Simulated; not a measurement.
The numbers below are computed, except where a source is named.
Effect of the nuclear size on neutral rutherfordium, [Rn] 5f14 6d2 7s2. Level of theory: Dirac Kohn-Sham, PBE, spin-unpolarised, spherical densities, finite nucleus; open shells fill j = l - 1/2 first; Fermi nuclear charge, rms radius 5.95 fm (a radial shooting solver on a logarithmic mesh with Libxc functionals). The rms radius is varied about that value; shifts are against it.

rms radius (fm)  total energy shift (eV)  density at nucleus (e/bohr^3)  1s1/2 shift (meV)  2s1/2 shift (meV)  6s1/2 shift (meV)  6p1/2 shift (meV)  7s1/2 shift (meV)  6d3/2 shift (meV)  7p1/2 (empty) shift (meV)
4.9947                              -360                      1.965e+07            -133000             -25800              -97.4              -4.72              -6.61               4.45                       1.42
5.3936                              -212                      1.854e+07             -78600             -15200              -57.4              -2.79              -3.89               2.62                      0.834
5.9532                                 0                      1.719e+07              0.000              0.000              0.000              0.000              0.000              0.000                      0.000
6.5426                               229                      1.599e+07              84800              16400               61.8               3.04               4.19              -2.83                     -0.897
7.4296                               583                       1.45e+07             216000              41600                157               7.81               10.6              -7.19                      -2.28

Slopes of the eigenvalues against <r^2> in GHz/fm^2, as finite differences over the two radii next to the reference (eigenvalue slopes, not the field-shift constants of lines): 1s1/2 2880000, 2s1/2 556000, 6s1/2 2100, 6p1/2 103, 7s1/2 143, 6d3/2 -96.0, 7p1/2 (empty) -30.5.

Time and hardware: 5 timed runs behind this took 0.23 s of wall time each, on one thread of Arm Neoverse V2. The hosts were shared, so the times are rough.
